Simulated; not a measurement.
`C=C1C=C1OC` + `[SH][Mg][SH]` → `C[S][Mg][SH]` + `C=C1C=C1O`  (substitution at a C–O bond)

Program: an electronic-structure code. Geometries: PBE0-D4/def2-TZVP. ΔE: electronic, gas phase. CBS: MP2 limit from def2 TZ/QZ plus the TZ coupled-cluster correction, frozen cores. DFT in def2-TZVPP. For Mg outer-core shells are correlated without core-valence functions, which leaves a few kJ/mol of doubt a bond. Each species was taken in one conformer, which may not be the lowest.

```
 level  ΔE (eV)
r2SCAN    -0.09
  PBE0    -0.14
```

Task: What does CCSD(T)/CBS give? (Estimate.)

Result: Computed: -0.11 eV. The listed levels differ from it by 0.02, -0.03 eV.

Largest T1 diagnostic among the species: 0.013.

In def2-TZVPP, CCSD(T) changes the Hartree–Fock value by −0.06 eV (the triples alone add −0.01 eV) and MP2 changes it by −0.11 eV.

CCSD(T)/CBS has its own doubt, a few kJ/mol and more with outer-core shells, so smaller differences from it don't rank the levels.

Wall times of runs on species here: PBE0-D4/def2-TZVP vibrational analysis (2 runs), 21 s to 1.9 min each. They ran on 2 to 4 threads of Arm Neoverse V1 or Arm Neoverse V2. Shared hosts; development build.
